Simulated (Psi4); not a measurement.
The Psi4 input:
```
memory 2 GB

molecule {
1 1
  S     0.10558214   -0.00190789    0.04613646
  H    -0.31822157    0.99705449   -0.76565970
  H    -0.35082551   -0.98045104   -0.77282250
  H    -1.02026722    0.01392277    0.80029891
}

set basis 6-311g**

energy('r2scan')
print_variables()
```

Task: What does this run give for the total energy, number of basis functions, nuclear repulsion energy?

Result: 
```yaml
total_energy: -399.6463 Eh
number_of_basis_functions: 44
nuclear_repulsion_energy: 19.5458 Eh
```
